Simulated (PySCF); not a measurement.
## Distorted geometries of Yb(HCOO)2

Yb(HCOO)2 (singlet in the valence; each metal's 4f electrons, 14 of them, lie in its core potential, out of spins and levels). PySCF 2.14.0, RKS TPSS, Yb lcecp-0-SVP with ECP60, O def2-SVP, C def2-SVP, H def2-SVP; non-relativistic Hamiltonian with scalar-relativistic core potentials where named; density fitting; no spin-orbit coupling. Relaxed geometry:

```xyz
9

Yb    0.0000    0.0000    0.0000
O     0.7950    0.7950    2.1220
O    -0.7950   -0.7950    2.1220
C     0.0000    0.0000    2.7222
H     0.0000    0.0000    3.8379
O     0.7950   -0.7950   -2.1220
O    -0.7950    0.7950   -2.1220
C     0.0000    0.0000   -2.7222
H     0.0000    0.0000   -3.8379
```

Task: Order these distorted geometries by energy above the relaxed one, lowest first.
A.
```xyz
9

Yb   -0.0073    0.0317    0.0017
O     0.8421    0.7728    2.1016
O    -0.8021   -0.7898    2.1423
C    -0.0480    0.0089    2.7471
H    -0.0377   -0.0018    3.8191
O     0.7831   -0.7722   -2.1015
O    -0.7578    0.7687   -2.1297
C    -0.0025   -0.0046   -2.7267
H     0.0302   -0.0137   -3.8540
```
B.
```xyz
9

Yb    0.0981   -0.2454   -0.1691
O     0.8163    0.9328    2.0983
O    -0.9309   -0.8779    2.0584
C     0.0530    0.0576    2.8404
H     0.0862    0.1334    3.8652
O     0.6975   -0.8694   -2.2228
O    -0.8932    0.7224   -1.9404
C     0.1239    0.0864   -2.7133
H    -0.0510    0.0601   -3.8167
```
C.
```xyz
9

Yb    0.0009   -0.1712    0.0859
O     0.7339    0.6810    2.1471
O    -0.8663   -0.8825    2.1492
C     0.0699   -0.1287    2.8119
H    -0.1214   -0.0124    3.7364
O     0.8207   -0.6618   -2.2009
O    -0.7962    0.8914   -2.0931
C     0.1110    0.1825   -2.7443
H     0.0476    0.1018   -3.8923
```

Result: A (0.23 eV), C (1.41 eV), B (3.28 eV).

Task: Which forces (eV/Å) act in the one that lies 3.28 eV up?

Result: 
```
Yb   -0.55   0.27   3.95
O    -3.00  -4.01   2.81
O     4.55   3.82   3.22
C    -1.09   0.29 -10.65
H    -0.19  -0.29   3.14
O     3.23  -2.09  -0.06
O     3.43  -0.56  -2.98
C    -7.00   1.41   0.58
H     0.63   1.16  -0.01
```
Forces carry noise of the integration grid, about 0.01 to 0.03 eV/Å.

No frequency check is given that shows the relaxed geometry to be a minimum. An lcecp potential fixes the number of 4f electrons, so in runs with it no electron can move into or out of that shell.

Timing: 4 timed runs behind this (inputs of 9 atoms) took 30 s to 6.2 min of wall time each, on 2 threads of Intel Xeon at 2.5 GHz (Skylake/Cascade Lake). The hosts were shared with other jobs.
